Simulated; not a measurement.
Reaction (cleavage of the Si–B bond): `C=NB(C)[SiH3]` + `C[O][Al]([OH])[OH]` → `C[O][Al]([OH])[O][SiH3]` + `C=NBC`

Gas-phase electronic energies from the program, PBE0-D4/def2-TZVP geometries. CCSD(T)/CBS is the MP2 limit (def2-TZVPP, def2-QZVPP) plus CCSD(T) − MP2 in def2-TZVPP, frozen cores. DFT in def2-TZVPP. One conformer a species, not always the lowest.

`C=NB(C)[SiH3]`:

```xyz
13

C     1.140   -1.778   -1.242
N     0.470   -0.894   -0.680
B    -0.231    0.074   -0.049
C    -1.703    0.455   -0.472
Si    0.730    1.005    1.473
H     1.113   -2.817   -0.903
H     1.784   -1.548   -2.096
H    -2.386    0.323    0.373
H    -2.075   -0.135   -1.312
H    -1.758    1.514   -0.743
H    -0.035    0.863    2.747
H     0.849    2.468    1.203
H     2.102    0.470    1.701
```

`C[O][Al]([OH])[OH]`:

Cartesian coordinates in Å:
```
C 0.377 -1.332 -1.197
O 0.626 -0.105 -0.572
Al -0.141 0.774 0.633
O 0.480 2.262 1.137
O -1.545 0.158 1.342
H -0.522 -1.826 -0.809
H 1.226 -2.007 -1.051
H 0.246 -1.184 -2.274
H 1.271 2.639 0.758
H -2.018 0.621 2.032
```

`C[O][Al]([OH])[O][SiH3]`:

```xyz
13

C    -0.517    0.356    2.432
O     0.342   -0.523    1.763
Al    0.714   -0.790    0.150
O     1.836   -1.974   -0.276
O    -0.017    0.110   -1.059
Si   -0.480    0.735   -2.483
H    -1.248   -0.209    3.019
H     0.053    0.987    3.121
H    -1.066    1.011    1.745
H     2.275   -2.512    0.380
H    -1.445    1.843   -2.251
H     0.693    1.272   -3.224
H    -1.140   -0.305   -3.318
```

`C=NBC`:

Cartesian coordinates in Å:
```
C -1.449 1.439 -0.456
N -0.754 0.415 -0.386
B 0.007 -0.708 -0.310
C 1.279 -0.797 0.613
H -1.242 2.225 -1.190
H -2.302 1.601 0.212
H -0.347 -1.634 -0.990
H 1.166 -1.620 1.326
H 1.482 0.118 1.171
H 2.161 -1.039 0.011
```

(1) Is it downhill or uphill in electronic energy at CCSD(T)/CBS, and by how much? (An estimate is asked.)

(2) What do these levels give: PBE-D4, B2PLYP, PBE, r2SCAN, PBE0, HF/def2-TZVPP, MP2/def2-TZVPP, SCS-MP2/def2-TZVPP, HF/def2-QZVPP, SCS-MP2/def2-QZVPP, MP2/CBS(def2), CCSD/CBS(def2)? (Best estimate.)

Largest T1 diagnostic among the species: 0.015.

## Answers

(1) The calculation gave: Downhill: ΔE = -115.2 kJ/mol.

(2) The program gave: PBE-D4 -89.3, B2PLYP -120.8, PBE -91.4, r2SCAN -109.6, PBE0 -102.3, HF/def2-TZVPP -151.8, MP2/def2-TZVPP -119.5, SCS-MP2/def2-TZVPP -126.2, HF/def2-QZVPP -154.3, SCS-MP2/def2-QZVPP -126.8, MP2/CBS(def2) -119.2, CCSD/CBS(def2) -120.9 kJ/mol.

The D4 term adds +3.4 kJ/mol with B3LYP and +1.8 kJ/mol with PBE0; it sums over pairs of atoms, weighted by their polarisabilities, and B3LYP, whose exchange is more repulsive, gets the larger term. From PBE to PBE0 (25 % exact exchange), in def2-TZVPP and without D4, ΔE moves by −10.9 kJ/mol.

B3LYP here is the variant with VWN-RPA as its local correlation; programs differ in this.

Wall-clock times of runs on species here (10 to 13 atoms): PBE-D4/def2-TZVPP single point (4 runs), 1.4 to 4 s each on 2 to 4 threads, plus one NVIDIA H100 GPU for one of the runs; MP2/def2-QZVPP single point (4 runs), 3.4 to 37 s each on 2 to 4 threads, plus one NVIDIA H100 GPU for one of the runs; PBE0-D4/def2-TZVP relaxation (4 runs), 17 to 80 s each on 2 to 4 threads, plus one NVIDIA H100 GPU for one of the runs; PBE0-D4/def2-TZVP vibrational analysis (3 runs), 61 s to 1.9 min each on 2 to 4 threads, plus one NVIDIA H100 GPU for one of the runs. They ran on various AMD EPYC, Arm Neoverse and Intel Xeon processors. The hosts and some GPUs were shared, and the program was a development build.
